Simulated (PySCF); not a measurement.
## Sm(CO3): one run

Sm(CO3) (singlet in the valence; each metal's 4f electrons, 6 of them, lie in its core potential, out of spins and levels). PySCF 2.14.0, RKS PBE0, Sm lcecp-0-SVP with ECP52, O def2-SVP, C def2-SVP; non-relativistic Hamiltonian with scalar-relativistic core potentials where named; density fitting; no spin-orbit coupling. The geometry is an unrelaxed template.

```python
mol = gto.M(atom='''
Sm     0.00000     0.00000     0.00000
O      1.10000     0.00000     2.41920
O     -1.10000     0.00000     2.41920
C      0.00000     0.00000     3.09920
O      0.00000     0.00000     4.34920''',
    basis={'Sm': 'lcecp-0-SVP', 'O': 'def2-SVP', 'C': 'def2-SVP'},
    ecp={'Sm': 'lcecp-0-SVP'},
    charge=0, spin=0)
mf = dft.RKS(mol, xc='PBE0')
mf.grids.atom_grid = (50, 194)  # f atoms: unpruned, at least (60, 302)
mf = mf.density_fit()  # fitting sets: Sm AutoAux, O def2-universal-JKFIT, C def2-universal-JKFIT
mf.conv_tol = 1e-08; mf.max_cycle = 55
mf.kernel(dm0)  # dm0: free metal ions and neutral atoms
```

Run from Python with OMP_NUM_THREADS=2; the lines above give its settings. Where DIIS fails, smearing, a level shift and second-order steps follow.
It took 4.1 s on 2 threads of Arm Neoverse V1, on a shared host, peak memory 0.43 GiB.

The 4f levels lie in the core potential and are missing. The gap is small, and the closed shell wasn't tested for a lower spin-broken solution.

(1) What are the Mulliken charges and spins?

An lcecp potential fixes the number of 4f electrons, so in runs with it no electron can move into or out of that shell.

## Answers

(1) 
```tsv
atom	charge (e)	spin (e)
Sm1	1.040	0.000
O2	-0.492	0.000
O3	-0.492	0.000
C4	0.324	0.000
O5	-0.379	0.000
```
The spin of the 4f electrons in the core isn't counted.
